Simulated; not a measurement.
All-electron atom: Ga II in [Ar] 3d10 4s1 5s1 (not the ground configuration).

All-electron calculation, Dirac Kohn-Sham, exchange-only LDA, spin-unpolarised, spherical densities, finite nucleus; Fermi nuclear charge, rms radius 3.9973 fm. Program: a radial shooting solver on a logarithmic mesh with Libxc functionals.

Energy parts (hartree):
part                   energy
total             -1937.77765
kinetic            1977.45178
electron-nucleus  -4667.90044
Hartree             822.21406
exchange            -69.54304

Orbitals (lengths in bohr, moments of r in powers of bohr):
| orbital | occ. | eigenvalue (hartree) | <r^2> |
|---|---|---|---|
| 1s1/2 | 2 | -375.5766 | 0.003187 |
| 2s1/2 | 2 | -46.75301 | 0.05612 |
| 2p1/2 | 2 | -41.48795 | 0.04365 |
| 2p3/2 | 4 | -40.47403 | 0.04517 |
| 3s1/2 | 2 | -5.89309 | 0.4933 |
| 3p1/2 | 2 | -4.19174 | 0.5347 |
| 3p3/2 | 4 | -4.05816 | 0.5521 |
| 3d3/2 | 4 | -1.19840 | 0.8300 |
| 3d5/2 | 6 | -1.18130 | 0.8428 |
| 4s1/2 | 1 | -0.73063 | 5.117 |
| 5s1/2 | 1 | -0.19906 | 34.25 |

The highest occupied level is 5s1/2 at -5.417 eV. The electron density at the nucleus is 2.81e+04 e/bohr^3. Summed over all electrons, <r^2> = 52.40 bohr^2, which gives a Langevin (diamagnetic) susceptibility term of -41.5 x 10^-6 cm^3/mol. The density falls to 0.001 e/bohr^3 at r = 4.35 bohr.

Run time: the run behind this needed 0.08 s of wall time on one thread (processor not recorded).
